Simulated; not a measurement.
Computed with an electronic-structure code on PBE0-D4/def2-TZVP structures; ΔE is electronic, products minus reactants. CCSD(T)/CBS adds triple-zeta CCSD(T) − MP2 to the extrapolated MP2 energy (def2 sets, frozen cores). Functionals use def2-TZVPP. def2 core potentials past Kr. For Ge, I outer-core shells are correlated without core-valence functions, which leaves a few kJ/mol of doubt a bond. Scalar relativity is left out up to krypton. One conformer a species, not always the lowest.

Consider the redistribution: `[OH][GeH2][I]` + `NC[SiH3]` → `[GeH3][I]` + `NC[SiH2]O`.

```json
{"species": "`[OH][GeH2][I]`", "CAM-B3LYP-D4 energy (Eh)": "-2451.93844"}
{"species": "`NC[SiH3]`", "CAM-B3LYP-D4 energy (Eh)": "-386.55501"}
{"species": "`[GeH3][I]`", "CAM-B3LYP-D4 energy (Eh)": "-2376.66779"}
{"species": "`NC[SiH2]O`", "CAM-B3LYP-D4 energy (Eh)": "-461.85198"}
```

Question: Work out ΔE.

Answer: ΔE = (-2376.66779) + (-461.85198) − (-2451.93844) − (-386.55501) = -0.02632 Eh = -69.1 kJ/mol. CCSD(T)/CBS gives -68.0 kJ/mol.

Largest T1 diagnostic among the species: 0.010.

From PBE to PBE0 (25 % exact exchange), in def2-TZVPP and without D4, ΔE moves by −5.0 kJ/mol. Leaving LDA and LC-ωPBE aside and taking each functional with its dispersion term where it has one, the values, not all of them listed here, spread over 10.9 kJ/mol, from r2SCAN0-D4 to revPBE-D4. LDA lies −10.1 kJ/mol from PBE without D4. At CCSD(T), def2-SVP lies +10.3 kJ/mol from the extrapolated value and def2-TZVPP +2.4 kJ/mol.

Wall times of runs on species here (5 to 11 atoms): revPBE-D4/def2-TZVPP single point (4 runs), 0.65 to 3.3 s each; PBE0-D4/def2-TZVPP single point (4 runs), 0.85 to 5.5 s each; r2SCAN0-D4/def2-TZVPP single point (4 runs), 1.5 to 8 s each; PBE0-D4/def2-TZVP vibrational analysis (4 runs), 13 s to 2.5 min each. They ran on 2 to 4 threads of Arm Neoverse V2 or Intel Xeon Platinum 8488C (where recorded). Some hosts were shared, and the program was a development build.
